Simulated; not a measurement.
Two members of one family (Si nanocrystals, cubic, H-capped), computed with an electronic-structure code in the gas phase. Binding counts from free atoms in the multiplicity of their measured ground term, without zero-point energy. The structures are stationary points that may keep the symmetry of their start.

First: Si19H28 (singlet, charge 0, PBE-D4/def2-SVP geometry).

```xyz
47

Si   -2.686    0.351   -3.007
Si   -1.913   -3.109   -1.747
Si   -0.160    3.234   -2.427
Si    0.548   -0.265   -1.068
Si    3.065    2.572   -0.605
Si   -0.273    2.541    1.408
Si    3.862   -0.993    0.691
Si   -2.780   -0.318    0.833
Si    0.517   -0.996    2.694
Si    1.410   -3.791    0.127
Si   -2.406    2.686   -2.877
Si   -1.728   -0.824   -1.206
Si   -0.791   -4.538   -0.248
Si   -2.558    1.966    1.374
Si    0.774    2.030   -0.631
Si    1.563   -1.500    0.653
Si    4.328    1.304    0.927
Si    0.653    1.305    3.189
Si   -1.789   -1.481    2.628
H    -4.150    0.008   -3.122
H    -1.998   -0.125   -4.264
H    -1.292   -3.294   -3.111
H    -3.368   -3.495   -1.844
H     0.650    2.899   -3.656
H    -0.026    4.716   -2.175
H     1.223   -0.592   -2.381
H     3.604    2.292   -1.987
H     3.240    4.045   -0.330
H    -0.123    4.021    1.682
H     4.439   -1.445   -0.629
H     4.540   -1.777    1.787
H    -4.243   -0.680    0.735
H     1.176   -1.795    3.796
H     2.194   -4.007   -1.147
H     2.060   -4.610    1.215
H    -2.808    3.305   -4.195
H    -3.300    3.255   -1.809
H    -0.744   -5.929   -0.836
H    -1.541   -4.612    1.054
H    -3.331    2.835    0.416
H    -3.121    2.180    2.760
H     4.032    1.749    2.333
H     5.796    1.538    0.666
H     2.072    1.724    3.471
H    -0.170    1.572    4.428
H    -2.037   -2.965    2.526
H    -2.413   -0.988    3.913
```

| level | HOMO (eV) | LUMO (eV) | gap (eV) | binding per atom (eV) |
| --- | --- | --- | --- | --- |
| PBE-D4/def2-SVP | -6.22 | -2.03 | 4.19 | 3.24 |
| PBE-D4/def2-TZVP | -6.21 | -2.16 | 4.05 | 3.23 |
| PBE0-D4/def2-SVP | -7.20 | -1.39 | 5.80 | 3.23 |
| PBE0-D4/def2-TZVP | -7.14 | -1.47 | 5.67 | 3.24 |

Second: Si20H28 (singlet, charge 0, PBE-D4/def2-SVP geometry).

```xyz
48

Si   -3.499    0.662   -2.498
Si    2.667   -0.939   -3.391
Si    3.667    1.070    0.377
Si   -2.890    2.214    1.040
Si    0.713    2.431    2.330
Si    0.041    0.789   -1.039
Si   -1.642   -2.601   -1.335
Si    1.839   -2.368    0.158
Si   -1.094   -0.970    2.190
Si    2.517   -0.760    3.535
Si    0.715    0.374   -3.254
Si   -2.035    1.897   -1.129
Si   -3.714   -1.577   -1.792
Si    1.568    2.110    0.159
Si    2.586   -2.854   -2.021
Si    3.374   -1.050    1.359
Si   -1.354    3.554    2.223
Si   -3.149    0.175    2.187
Si    0.443    0.347    3.395
Si   -0.246   -1.282    0.024
H    -4.862    1.310   -2.508
H    -2.970    0.674   -3.911
H     2.871   -1.372   -4.824
H     3.851   -0.096   -2.991
H     4.531    1.908    1.288
H     4.366    0.953   -0.954
H    -4.223    2.920    0.955
H     1.704    3.250    3.126
H    -0.924   -2.835   -2.641
H    -1.861   -3.945   -0.683
H     1.653   -3.669    0.907
H    -1.234   -2.316    2.864
H     3.479    0.050    4.370
H     2.334   -2.107    4.191
H     0.919    1.683   -3.976
H    -0.407   -0.363   -3.945
H    -1.823    3.259   -1.752
H    -4.424   -2.362   -2.870
H    -4.566   -1.621   -0.550
H     1.706    3.449   -0.528
H     3.959   -3.480   -1.964
H     1.647   -3.855   -2.645
H     4.705   -1.764    1.426
H    -1.182    4.874    1.512
H    -1.866    3.827    3.617
H    -3.540    0.472    3.615
H    -4.242   -0.656    1.567
H    -0.106    0.588    4.784
```

**Question.** What does the change do? Estimate second minus first.

**Answer.** 
```csv
level,Δ HOMO (eV),Δ LUMO (eV),Δ gap (eV),Δ binding per atom (eV)
PBE-D4/def2-SVP,0.05,-0.07,-0.12,0.03
PBE-D4/def2-TZVP,0.04,-0.06,-0.11,0.03
PBE0-D4/def2-SVP,0.05,-0.08,-0.13,0.03
PBE0-D4/def2-TZVP,0.05,-0.07,-0.12,0.03
```

Wall-clock times with 47 to 48 atoms in the input: PBE-D4/def2-SVP single point (5 runs), 4.2 to 10 s each; PBE0-D4/def2-SVP single point (5 runs), 3.9 to 16 s each; PBE-D4/def2-TZVP single point (4 runs), 6.5 to 21 s each; PBE0-D4/def2-TZVP single point (5 runs), 7 to 69 s each; PBE-D4/def2-SVP relaxation (2 runs), 20 to 24 s each. They ran on one NVIDIA H100 GPU, with 2 threads of AMD EPYC 7R13. Launch command of the longest: `dft run in.yaml --threads 2 --pin off --events-out ev --progress --plain --max-ram 22528MiB --backend cuda --devices 0, --max-vram 18GiB`. Each time covers all that its run computed. The hosts and some GPUs were shared, and the program was a development build.
